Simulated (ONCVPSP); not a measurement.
## Cm (Z = 96), ONCV: configuration errors across variants

- Element: Cm
- Generator: ONCVPSP 4.0.1
- Type: optimised norm-conserving Vanderbilt (ONCV)
- Functional: PBE
- Relativity: non-relativistic
- Frozen core: [Xe] 4f14 5d10
- Valence charge: 18
- Reference configuration: 5f7 6s2 6p6 6d1 7s1 (charge +1)
- Partial waves: 6s+7s: rc 2.70 bohr, ncon 4, nbas 8, qcut 5.4 1/bohr, 2 projectors; 6p: rc 2.60 bohr, ncon 4, nbas 8, qcut 4.9 1/bohr, 1 projector; 6d: rc 3.00 bohr, ncon 4, nbas 9, qcut 5.6 1/bohr, 2 projectors, debl 1.8 Ha; 5f: rc 1.10 bohr, ncon 5, nbas 8, qcut 9.7 1/bohr, 2 projectors, debl 2.6 Ha
- Local potential: polynomial inside 0.90 bohr (lpopt 5, dvloc0 2 Ha)
- Core correction: Teter function, parameters optimised by the program

All-electron excitation energies from the reference (eV): (1) 5f7 6s2 6p6 6d1 7s2 -5.812; (2) 5f7 6s2 6p6 6d1 7s0 10.661; (3) 5f7 6s2 6p6 6d0 7s0 30.362; (4) 5f7 6s2 6p6 6d0 7s2 1.290.

1 further variants failed, have other tests or another functional or relativity, and are left out.

A true bound ghost makes a file unfit for plane-wave use even where its test errors are small: the radial tests pick states by their node count and pass the ghost by.

Errors AE − PS in meV (a dash: test not solved or not reliable):

| change | (1) | (2) | (3) | (4) | bound ghosts | GHOST(+) flags above zero |
| --- | --- | --- | --- | --- | --- | --- |
| base | -0.2 | -0.2 | +0.2 | -10 | s, p, d | s, f |
| f: qcut 6.7 | -0.2 | -0.3 | +0.2 | -10 | s, p, d | s, f |
| local potential polynomial inside 0.90 bohr (lpopt 5, dvloc0 1.5 Ha) | -0.2 | -0.2 | +0.2 | -10 | s, p, d | s |
| local potential polynomial inside 0.80 bohr (lpopt 5, dvloc0 0 Ha) | -0.2 | -0.2 | +0.2 | -11 | s, p, d, f | none |

Question: Give the same row for: p: rc 3.

Answer: -0.1, +0.2, +6.0, -8.8; bound ghosts: s, p, d; GHOST(+) flags above zero: s, f.

Run times: 5 timed runs behind this took 15 to 16 s of wall time each (median 15 s), on one thread (processor not recorded).
